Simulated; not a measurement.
Results at the PBE0-D4/def2-TZVP geometry: HOMO energy (B3LYP/def2-TZVPP) -6.32 eV; size of the dipole moment (PBE/def2-TZVPP) 2.38 D; LUMO energy (B3LYP/def2-TZVPP) -1.06 eV.

Each molecule was computed in one conformer, which needn't be the lowest.

Question: Which molecule gave them?
A. `[F][In]([O][SiH3])[O][SiH3]`
B. `C[O][In]([Cl])[Br]`
C. `C[CH](C)[In]([OH])[CH](C)C`
D. `C#[C][In]([F])[F]`

Answer: C. The others give `C#[C][In]([F])[F]`: -8.85, 3.61, -2.40; `C[O][In]([Cl])[Br]`: -7.94, 1.56, -2.86; `[F][In]([O][SiH3])[O][SiH3]`: -8.55, 1.25, -3.13.

B3LYP here is the variant with VWN-RPA as its local correlation; programs differ in this.

Wall-clock times of runs on species here: PBE0-D4/def2-TZVP vibrational analysis (2 runs), 72 s to 2.2 min each. They ran on 2 to 4 threads of AMD EPYC 7R13 or Arm Neoverse V1, plus one NVIDIA H100 GPU for one of the runs. Shared hosts and GPUs; development build.
